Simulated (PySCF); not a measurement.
An unknown gives this computed stick spectrum. The calculation used TDDFT PBE0/def2-SVPD, vertical, gas phase, core orbitals frozen in the response in PySCF. Geometries: GFN2-xTB, one conformer each.

| state | ν̃ (cm⁻¹) | f | main configurations (H = HOMO, L = LUMO) |
| --- | --- | --- | --- |
| S1 | 44090 | 0.052 | H→L (82%), H→L+1 (14%) |
| S2 | 46590 | 0.052 | H→L+1 (63%), H→L+2 (20%), H→L (10%) |
| S3 | 48130 | 0.0053 | H-1→L (59%), H→L+2 (23%) |
| S4 | 48880 | 0.027 | H→L+2 (35%), H-1→L (28%), H-1→L+1 (16%) |
| S5 | 50380 | 0.011 | H→L+3 (72%), H-1→L+1 (10%) |
| S6 | 51290 | 0.0061 | H→L+4 (82%), H-1→L+1 (8%) |
| S7 | 52320 | 0.097 | H-1→L+1 (32%), H-1→L+2 (20%), H-2→L (13%) |
| S8 | 53220 | 0.031 | H-2→L (60%), H-2→L+1 (16%), H-1→L+1 (10%) |

Orbital energies (eV): HOMO-3 -9.42, HOMO-2 -8.45, HOMO-1 -7.82, HOMO -6.90, LUMO -0.41, LUMO+1 -0.16, LUMO+2 0.22.

**Question.** Which candidate is it?
A. `CO[C@@H]1[C@@H](F)[C@@H]1[SiH3]`
B. `CO[C@@H]1[C@H](C)[C@H]1[SiH3]`
C. `O=C(/C=C/F)[SiH2]C[SiH3]`
D. `C1(C)=C([SiH2][Si@@H]1F)OC`

**Answer.** D. Its S1 lies at 5.47 eV; the nearest of the others has S1 at 6.64 eV. S1 is HOMO→LUMO (82%), HOMO→LUMO+1 (14%). Löwdin shares by element: HOMO carbon 54% or more, oxygen 23% (atoms not listed hold the other 24%); LUMO silicon 43%, carbon 27% or more (atoms not listed hold the other 30%). At the same level the other candidates give, for their lowest levels:
- `CO[C@@H]1[C@@H](F)[C@@H]1[SiH3]`: 7.00 eV (f 0.017); 7.20 eV (f 0.014); 7.46 eV (f 0.026); 7.57 eV (f 0.011); 7.63 eV (f 0.006); T1 6.82 eV; HOMO -7.62, LUMO 0.53 eV
- `CO[C@@H]1[C@H](C)[C@H]1[SiH3]`: 6.64 eV (f 0.007); 7.20 eV (f 0.022); 7.21 eV (f 0.004); 7.28 eV (f 0.011); 7.44 eV (f 0.030); T1 6.51 eV; HOMO -7.21, LUMO 0.52 eV
- `O=C(/C=C/F)[SiH2]C[SiH3]`: 2.89 eV (f 0.001); 5.42 eV (f 0.236); 5.78 eV (f 0.014); 6.12 eV (f 0.006); 6.17 eV (f 0.008); T1 2.33 eV; HOMO -7.03, LUMO -2.25 eV

Shape of the structure used: `[CH3:1][O:2][C:3]1=[C:4]([CH3:5])[Si@@H:6]([F:7])[SiH2:8]1`: C1–O2–C3–C4 -179°.
Triplets come from the Tamm–Dancoff approximation.

Time and hardware: 4 timed runs behind this (TDDFT PBE0/def2-SVPD; inputs of 16 to 19 atoms) needed 68 s to 2.4 min of wall time each, on one thread of Arm Neoverse N1 or Intel Xeon at 2.5 GHz. The hosts were shared, so the times are rough.
